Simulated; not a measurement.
Frontier orbitals of C2H7FSi (`CC[SiH2]F`).

Total charge 0; spin multiplicity 1. Geometry: relaxed with PBE0-D4/def2-TZVP. It is one conformer, not always the lowest. Basis def2-TZVPP, the Gaussian-basis code of the program.

```json
{"functional": "LDA (SPW92)", "HOMO (eV)": "-7.35", "LUMO (eV)": "-0.69", "gap (eV)": "6.66"}
{"functional": "PBE", "HOMO (eV)": "-7.27", "LUMO (eV)": "-0.43", "gap (eV)": "6.84"}
{"functional": "revPBE", "HOMO (eV)": "-7.23", "LUMO (eV)": "-0.31", "gap (eV)": "6.92"}
{"functional": "PBE0", "HOMO (eV)": "-8.61", "LUMO (eV)": "0.46", "gap (eV)": "9.07"}
{"functional": "r2SCANh", "HOMO (eV)": "-8.06", "LUMO (eV)": "0.34", "gap (eV)": "8.40"}
{"functional": "ωB97M-V", "HOMO (eV)": "-10.86", "LUMO (eV)": "2.12", "gap (eV)": "12.98"}
{"functional": "HF", "HOMO (eV)": "-11.88", "LUMO (eV)": "3.46", "gap (eV)": "15.34"}
```

Task: What is the vertical ionisation energy at frozen-core CCSD(T)/CBS(def2)? (Estimate.)

Result: The calculation gave: 11.22 eV (T1 of the cation 0.022).

Against PBE, PBE0 changes HOMO and LUMO by −1.35 and +0.88 eV, ωB97M-V by −3.60 and +2.55 eV. A gap of 6.84 eV thus becomes 12.99 eV for the same molecule, so an orbital gap means little without its functional. A positive LUMO is unbound and depends on the basis. −ε(HOMO) differs from that ionisation energy by −3.96 eV with PBE and −0.36 eV with ωB97M-V.

Wall-clock times of runs on this molecule (11 atoms): PBE0-D4/def2-TZVPP single point, 3 s on 2 threads; B97M-V/def2-TZVPP single point, 8.5 s on 2 threads; wB97M-V/def2-TZVPP single point, 12 s on 2 threads; PBE0-D4/def2-TZVP vibrational analysis, 1.7 min on one NVIDIA H100 GPU, with 2 threads. The processor was AMD EPYC 7R13. The hosts and some GPUs were shared with other jobs. The program was a development build.
